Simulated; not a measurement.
C13H13S, that is methyldiphenylsulfonium with one electron more. Charge 0, multiplicity 2. Geometry PBE0-D4/def2-SVP; atoms count from 1.

```tsv
atom	x (Å)	y (Å)	z (Å)
C1	1.717	-1.454	1.522
S2	0.578	-0.046	1.438
C3	1.365	0.926	0.155
C4	1.740	0.381	-1.092
C5	2.006	1.228	-2.163
C6	1.902	2.614	-2.025
C7	1.515	3.154	-0.788
C8	1.228	2.325	0.283
C9	-0.948	-0.890	1.029
C10	-2.125	-0.291	1.529
C11	-3.362	-0.664	1.030
C12	-3.459	-1.607	-0.004
C13	-2.293	-2.176	-0.523
C14	-1.044	-1.828	-0.022
H15	1.789	-1.985	0.564
H16	1.333	-2.129	2.298
H17	2.699	-1.053	1.804
H18	1.846	-0.698	-1.224
H19	2.309	0.798	-3.120
H20	2.115	3.270	-2.871
H21	1.442	4.238	-0.664
H22	0.906	2.748	1.239
H23	-2.051	0.460	2.322
H24	-4.267	-0.219	1.450
H25	-4.435	-1.890	-0.404
H26	-2.359	-2.913	-1.328
H27	-0.150	-2.302	-0.434
```

Question: Estimate the Mulliken populations from the PBE0/def2-SVP orbitals of the program.

Answer: 
```tsv
atom	charge (e)	spin (α − β)
C1	-0.12	0.01
S2	0.12	0.19
C3	-0.13	0.11
C4	-0.02	0.16
C5	-0.02	-0.10
C6	-0.03	0.20
C7	-0.03	-0.07
C8	0.01	0.10
C9	-0.13	0.11
C10	0.01	0.10
C11	-0.03	-0.06
C12	-0.03	0.20
C13	-0.02	-0.10
C14	-0.02	0.16
H15	0.10	0.00
H16	0.10	0.00
H17	0.10	0.00
H18	0.00	-0.01
H19	0.02	0.00
H20	0.02	-0.01
H21	0.02	0.00
H22	0.01	0.00
H23	0.02	0.00
H24	0.02	0.00
H25	0.02	-0.01
H26	0.02	0.00
H27	0.00	-0.01
```
Mulliken values depend strongly on the basis.

Question: Where does the spin sit?

Answer: Summed by element: C 0.82, S 0.19, H -0.01, of 1 unpaired in all. Largest on single atoms: C12 0.20, C6 0.20, S2 0.19.

Question: And the Mayer bond orders between heavy atoms (over 0.3)?

Answer: C1–S2 0.92 (1.81 Å); S2–C3 0.89 (1.79 Å); S2–C9 0.89 (1.79 Å); C3–C4 1.29 (1.41 Å); C3–C8 1.31 (1.41 Å); C4–C5 1.46 (1.39 Å); C5–C6 1.38 (1.40 Å); C6–C7 1.33 (1.40 Å); C7–C8 1.48 (1.38 Å); C9–C10 1.31 (1.41 Å); C9–C14 1.29 (1.41 Å); C10–C11 1.48 (1.38 Å); C11–C12 1.33 (1.40 Å); C12–C13 1.38 (1.40 Å); C13–C14 1.46 (1.39 Å).
